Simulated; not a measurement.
Values are calculated unless marked as measured or tabulated.
Species: Bk3+. Configuration: [Rn] 5f8 (the NIST ground configuration).

Code: a radial shooting solver on a logarithmic mesh with Libxc functionals. Model: non-relativistic Kohn-Sham, PBE, spin-polarised, spherical densities, point nucleus; open shells are filled with parallel spins first (spin-orbit coupling, left out, can overturn this in heavy ions); relativity is left out, which matters for an element this heavy.

Energy parts (hartree):
part                       energy
total                 -29103.0574
kinetic                29097.5599
electron-nucleus      -68957.5681
Hartree                11231.2802
exchange-correlation    -474.3294

Orbitals (lengths in bohr, moments of r in powers of bohr; <r^-3> diverges for s and p1/2; r(90%) holds 90 % of the orbital's charge):
\begin{tabular}{lrrrrr}
orbital & occ. & eigenvalue (hartree) & r(90%) & <r^-3> & <1/r> \\ \hline
1s down & 1 & -4121.808 & 0.0277 & - & 96.44 \\
1s up & 1 & -4121.808 & 0.0277 & - & 96.44 \\
2s up & 1 & -723.3968 & 0.0996 & - & 22.92 \\
2s down & 1 & -723.3939 & 0.0996 & - & 22.92 \\
2p up & 3 & -701.2040 & 0.0884 & 33200 & 22.97 \\
2p down & 3 & -701.2023 & 0.0884 & 33200 & 22.97 \\
3s up & 1 & -186.1697 & 0.235 & - & 9.069 \\
3s down & 1 & -186.1293 & 0.235 & - & 9.069 \\
3p up & 3 & -175.1853 & 0.227 & 7602 & 9.037 \\
3p down & 3 & -175.1481 & 0.227 & 7604 & 9.037 \\
3d up & 5 & -154.6605 & 0.203 & 1392 & 8.994 \\
3d down & 5 & -154.6333 & 0.203 & 1392 & 8.995 \\
4s up & 1 & -48.92818 & 0.485 & - & 4.151 \\
4s down & 1 & -48.91341 & 0.484 & - & 4.152 \\
4p up & 3 & -43.76087 & 0.488 & 2015 & 4.078 \\
4p down & 3 & -43.74499 & 0.488 & 2015 & 4.079 \\
4d up & 5 & -34.10085 & 0.491 & 341.3 & 3.936 \\
4d down & 5 & -34.08153 & 0.491 & 341.2 & 3.936 \\
4f up & 7 & -20.64140 & 0.485 & 90.58 & 3.719 \\
4f down & 7 & -20.61042 & 0.485 & 90.57 & 3.719 \\
5s up & 1 & -11.48347 & 0.976 & - & 1.958 \\
5s down & 1 & -11.35151 & 0.974 & - & 1.964 \\
5p up & 3 & -9.41427 & 1.02 & 501.7 & 1.870 \\
5p down & 3 & -9.27706 & 1.02 & 505.6 & 1.876 \\
5d up & 5 & -5.75813 & 1.14 & 71.99 & 1.674 \\
5d down & 5 & -5.61166 & 1.14 & 72.59 & 1.679 \\
6s up & 1 & -2.36395 & 2.17 & - & 0.8408 \\
6s down & 1 & -2.27618 & 2.21 & - & 0.8250 \\
6p up & 3 & -1.77021 & 2.44 & 82.06 & 0.7515 \\
6p down & 3 & -1.70100 & 2.49 & 76.81 & 0.7342 \\
5f up & 7 & -1.50022 & 1.66 & 10.87 & 1.227 \\
5f down & 1 & -1.35912 & 1.71 & 10.67 & 1.212 \\
\end{tabular}

The highest occupied level is 5f down at -36.984 eV. Spin moment in Bohr magnetons: 6. Summed over all electrons, <r^2> = 52.05 bohr^2, which gives a Langevin (diamagnetic) susceptibility term of -41.2 x 10^-6 cm^3/mol. The electron density at the nucleus is 6.6e+05 e/bohr^3. Virial ratio -V/T = 2.00019. For comparison, the ionisation energy in NIST's Atomic Spectra Database is 36.0 eV (semi-empirical). In exact Kohn-Sham theory the highest level is minus the ionisation energy, but local and semilocal functionals leave it too shallow, through self-interaction and a potential that decays too fast; potentials with the right tail come closer. The spin density at the nucleus is -0.102 e/bohr^3 (1s 0.004, 2s -0.439, 3s -1.042, 4s 0.091, 5s -4.012, 6s 5.295). The density falls to 0.001 e/bohr^3 at r = 3.47 bohr.

Timing: the calculation behind this took 0.27 s of wall time on one thread (processor not recorded).
